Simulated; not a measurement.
The numbers below are computed, except where a source is named.
All-electron atom: V IV in [Ne] 3s1.75 3p6 3d2 4d0.25 (fractional occupations, a model configuration). Code: a radial shooting solver on a logarithmic mesh with Libxc functionals. Model: non-relativistic Kohn-Sham, PBE, spin-unpolarised, spherical densities, point nucleus.

Normalised radial functions P(r) = r R(r), r in bohr:

| r | 2p | 3d |
|---|---|---|
| 0.004976 | 0.0087 | 0.0000 |
| 0.006531 | 0.0147 | 0.0000 |
| 0.008573 | 0.0248 | 0.0001 |
| 0.01125 | 0.0414 | 0.0001 |
| 0.01489 | 0.0696 | 0.0003 |
| 0.01954 | 0.1137 | 0.0006 |
| 0.02565 | 0.1830 | 0.0013 |
| 0.03367 | 0.2883 | 0.0028 |
| 0.0442 | 0.4424 | 0.0058 |
| 0.05848 | 0.6633 | 0.0122 |
| 0.07676 | 0.9403 | 0.0244 |
| 0.1007 | 1.2605 | 0.0471 |
| 0.1322 | 1.5751 | 0.0874 |
| 0.175 | 1.8055 | 0.1569 |
| 0.2297 | 1.8394 | 0.2608 |
| 0.3015 | 1.6273 | 0.4043 |
| 0.3957 | 1.2061 | 0.5777 |
| 0.5194 | 0.7161 | 0.7522 |
| 0.6872 | 0.3138 | 0.8856 |
| 0.902 | 0.0984 | 0.9150 |
| 1.184 | 0.0197 | 0.8214 |
| 1.554 | 0.0022 | 0.6298 |
| 2.056 | 0.0001 | 0.3948 |
| 2.699 | 0.0000 | 0.1972 |
| 3.543 | 0.0000 | 0.0712 |
| 4.65 | 0.0000 | 0.0167 |
| 6.104 | 0.0000 | 0.0022 |
| 8.076 | 0.0000 | 0.0001 |
| 10.6 | 0.0000 | 0.0000 |

2p: eigenvalue -540.74 eV, 0 radial nodes, <r> = 0.275 bohr, 90 % of the charge inside 0.451 bohr. 3d: eigenvalue -39.800 eV, 0 radial nodes, <r> = 1.15 bohr, 90 % of the charge inside 1.90 bohr.

The calculation behind this took 0.07 s (wall time) on one thread of Intel Xeon Platinum 8488C. The host was shared, so the time is rough.
